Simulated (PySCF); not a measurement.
This PySCF input asks for the NMR shieldings of C7H7Cl3Ti; the geometry comes from PBE0-D3(BJ)/def2-SVP.

```python
import basis_set_exchange as bse
import numpy as np
from pyscf import gto, dft
from pyscf.prop import nmr

atoms = """
Ti    0.744226    0.911858   -1.677543
C     0.932539    1.765390    0.226477
C     0.222083    0.557153    0.601966
C    -1.193505    0.508602    0.541495
C    -1.868897   -0.697025    0.665297
C    -1.158462   -1.887861    0.826342
C     0.234419   -1.865546    0.889117
C     0.921464   -0.663778    0.769123
H     0.382397    2.709090    0.299673
H     1.987210    1.838783    0.512624
H    -1.749688    1.438837    0.396599
H    -2.959720   -0.713803    0.616239
H    -1.693802   -2.836441    0.902812
H     0.791370   -2.796441    1.013723
H     2.014259   -0.648680    0.805104
Cl    2.839552    0.756951   -2.251582
Cl   -0.221368    2.578955   -2.684733
Cl   -0.280407   -0.939104   -2.375002
"""
names = {"Ti": "pcSseg-2", "C": "pcSseg-1", "H": "pcSseg-1", "Cl": "pcSseg-1"}
basis = {el: gto.basis.parse(bse.get_basis(n, elements=[el], fmt="nwchem")) for el, n in names.items()}
mol = gto.M(atom=atoms, basis=basis, charge=0, verbose=0)
mf = dft.RKS(mol, xc="PBE")
mf.grids.level = 2
mf.grids.alignment = dft.numint.BLKSIZE   # the property module wants whole blocks of grid points
mf.conv_tol = 1e-9
mf.kernel()

calc = nmr.RKS(mf)   # GIAO
sigma = calc.kernel()   # uncoupled for a functional without exact exchange
for i, s in enumerate(sigma):   # ppm
    print("%2d %-2s %9.2f" % (i, mol.atom_pure_symbol(i), np.trace(s) / 3))
```

Q: Give the expected output.

A: 
```
 0 Ti  -1335.00
 1 C      90.66
 2 C      48.00
 3 C      41.09
 4 C      39.89
 5 C      43.83
 6 C      39.70
 7 C      43.24
 8 H      27.13
 9 H      27.15
10 H      24.39
11 H      23.78
12 H      23.41
13 H      23.80
14 H      24.47
15 Cl     75.44
16 Cl     75.36
17 Cl    180.34
```

These numbers come from an equivalent density-fitted implementation of the same equations, which agrees with the script to about 0.01 ppm for H and up to a few tenths of a ppm for heavy atoms, so last digits may differ.

Size and cost of the density-fitted run: 299 basis functions; peak memory 2.1 GiB.

The PBE/pcSseg-1 Ti:pcSseg-2 NMR shielding run behind this (18 atoms in its input) took 63 s of wall time on 2 threads of AMD EPYC 7B13. The host was shared, so the time is rough.
